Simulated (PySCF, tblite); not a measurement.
# sulfur trioxide and bromide

A gas-phase complex of sulfur trioxide and bromide; charge -1, singlet. The structure comes from a short search (6 tight-binding starts) and was relaxed by PBE0-D3(BJ)/def2-SVPD; another way of binding may lie lower. Frequencies by PBE0-D3(BJ)/def2-SVPD show no clear imaginary mode.

| part | name | SMILES | atoms | charge | multiplicity |
| --- | --- | --- | --- | --- | --- |
| 1 | sulfur trioxide | O=S(=O)=O | 1–4 | 0 | 1 |
| 2 | bromide | [Br-] | 5 | -1 | 1 |

| atom | part | x (Å) | y (Å) | z (Å) |
| --- | --- | --- | --- | --- |
| O1 | 1 | -0.349 | 1.406 | -0.021 |
| S2 | 1 | -0.025 | 0.016 | -0.365 |
| O3 | 1 | -1.148 | -0.928 | -0.373 |
| O4 | 1 | 1.250 | -0.497 | 0.151 |
| Br5 | 2 | 0.457 | 0.207 | -2.716 |

Contacts between parts, classed by geometry: S2···Br5 2.407 Å (bond).

The parts are joined by the bond S2–Br5, so these are energies of forming such bonds; deforming the relaxed parts to their shape in the adduct costs 18.7 kcal/mol, which the interaction energies leave out.

Interaction energies are complex less parts, with the parts frozen as they stand in it; counterpoise-corrected, in kcal/mol (PySCF).

Question: Give the interaction energy at each level run.

Answer: 
| level | interaction | superposition error removed |
| --- | --- | --- |
| wB97M-D3(BJ)/def2-TZVPD | -57.65 | -0.22 |
| PBE0-D3(BJ)/def2-TZVPD | -61.99 | -0.25 |

Question: What holds them together? Decompose the wB97M-D3(BJ)/def2-TZVPD energy: frozen parts, their antisymmetrised product, then relaxation.

Answer: electrostatic -87.4, Pauli repulsion +122.4, orbital relaxation -91.1, dispersion correction -1.8 kcal/mol, which sum to the value before the counterpoise correction; the Pauli term holds the exchange-correlation of the frozen density too. Of the attraction, 51 % is orbital relaxation, 48 % is electrostatic, 1 % is dispersion correction.

The parts were also relaxed and run alone, at the levels used for the complex: shieldings by PBE0/aug-pcSseg-2; core levels by delta-SCF with SCAN, aug-pcX-2 on the ionised atom and aug-pcseg-1 elsewhere, spin-free X2C (2p3/2 is the spin-free 2p value less a third of a first-order spin-orbit splitting).

Values alone: shielding of S2 (ppm): 37.0; shielding of Br5 (ppm): 3127.3; O1 1s core level (eV): 540.42; S2 2p3/2 core level (eV): 176.70.

Question: What does binding change?

Answer: 
| property | alone | in the complex | change |
| --- | --- | --- | --- |
| shielding of S2 (ppm) | 37.0 | 88.0 | +50.9 |
| shielding of Br5 (ppm) | 3127.3 | 1509.8 | -1617.5 |
| O1 1s core level (eV) | 540.42 | 533.14 | -7.28 |
| S2 2p3/2 core level (eV) | 176.70 | 169.76 | -6.94 |

Shieldings and excitations lack spin-orbit coupling, which matters at and next to atoms heavier than Zn.

Cost (inputs of 5 atoms), on one thread of Arm Neoverse V1: PBE0/aug-pcSseg-2 NMR shielding in PySCF, 50 s. The hosts were shared, so the times are rough.
